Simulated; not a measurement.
Te I, configuration [Kr] 4d9 5s2 5p4 6p1 (not the ground configuration). All-electron calculation, scalar-relativistic Kohn-Sham, LDA (Slater exchange, Perdew-Wang correlation), spin-polarised, spherical densities, point nucleus; open shells are filled with parallel spins first (spin-orbit coupling, left out, can overturn this in heavy ions). Program: a radial shooting solver on a logarithmic mesh with Libxc functionals.

Normalised radial functions P(r) = r R(r), r in bohr:

| r | 4d up | 5p down | 6p down |
|---|---|---|---|
| 0.00218 | 0.0000 | 0.0015 | 0.0004 |
| 0.003552 | 0.0001 | 0.0036 | 0.0009 |
| 0.005787 | 0.0004 | 0.0083 | 0.0020 |
| 0.009502 | 0.0015 | 0.0192 | 0.0046 |
| 0.01548 | 0.0056 | 0.0416 | 0.0100 |
| 0.02522 | 0.0201 | 0.0816 | 0.0195 |
| 0.04108 | 0.0657 | 0.1337 | 0.0320 |
| 0.06692 | 0.1847 | 0.1530 | 0.0366 |
| 0.1099 | 0.4138 | 0.0447 | 0.0107 |
| 0.179 | 0.6097 | -0.1755 | -0.0421 |
| 0.2916 | 0.3492 | -0.1740 | -0.0414 |
| 0.4751 | -0.5256 | 0.2249 | 0.0543 |
| 0.774 | -1.1214 | 0.2771 | 0.0635 |
| 1.261 | -0.7610 | -0.3667 | -0.0929 |
| 2.07 | -0.2033 | -0.7318 | -0.1392 |
| 3.373 | -0.0177 | -0.4264 | 0.0706 |
| 5.495 | -0.0003 | -0.0914 | 0.3210 |
| 8.951 | 0.0000 | -0.0055 | 0.3515 |
| 14.58 | 0.0000 | 0.0000 | 0.1426 |
| 23.95 | 0.0000 | 0.0000 | 0.0140 |

4d up: eigenvalue -53.957 eV, 1 radial node at r = 0.364 bohr, <r> = 0.951 bohr, 90 % of the charge inside 1.45 bohr. 5p down: eigenvalue -10.776 eV, 3 radial nodes at r = 0.122, 0.371, 0.984 bohr, <r> = 2.40 bohr, 90 % of the charge inside 3.57 bohr. 6p down (empty): eigenvalue -0.964 eV, 4 radial nodes at r = 0.122, 0.370, 0.969, 2.97 bohr, <r> = 8.60 bohr, 90 % of the charge inside 12.7 bohr.

Time and hardware: the run behind this took 0.3 s of wall time on one thread (processor not recorded).
